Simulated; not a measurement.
The numbers below are computed, except where a source is named.
Initial-state core-level shifts of neutral actinium when its valence configuration changes from [Rn] 6d1 7s2. Code: a radial shooting solver on a logarithmic mesh with Libxc functionals. Model: scalar-relativistic Kohn-Sham, r2SCAN, spin-polarised, spherical densities, finite nucleus; open shells are filled with parallel spins first (spin-orbit coupling, left out, can overturn this in heavy ions); meta-GGA in the generalised Kohn-Sham scheme; Fermi nuclear charge, rms radius 5.6697 fm. Shifts are changes of the shell-averaged eigenvalues in eV (positive: less bound); the change of the density at the nucleus, which sets a Mossbauer isomer shift, is in e/bohr^3, on a base of 5.308e+06.

| valence | 3s | 3p | 5p | 6s | density at nucleus |
|---|---|---|---|---|---|
| 7s2 7p1 | -2.459 | -2.458 | -2.429 | -2.409 | +32.8 |
| 6d1 7p2 | -2.329 | -2.330 | -2.320 | -2.306 | -213.7 |
| 6d2 7s1 | +1.216 | +1.216 | +1.203 | +1.212 | -109.4 |
| 5f2 6d1 | +1.360 | +1.360 | +1.305 | +0.245 | -263.4 |
| 5f1 7s2 | +0.582 | +0.582 | +0.535 | -0.286 | -25.5 |
| 5f1 6d1 7p1 | +1.032 | +1.032 | +0.979 | +0.160 | -251.6 |
| 5f1 6d2 | +0.568 | +0.568 | +0.526 | +0.122 | -242.9 |
| 6d3 | +2.021 | +2.020 | +1.999 | +2.030 | -229.8 |
| 5f1.5 6d1 7s0.5 | +1.063 | +1.063 | +1.012 | +0.163 | -195.5 |

Run times: 10 timed runs behind this needed 0.21 to 3 s of wall time each (median 0.35 s), on one thread (processor not recorded).
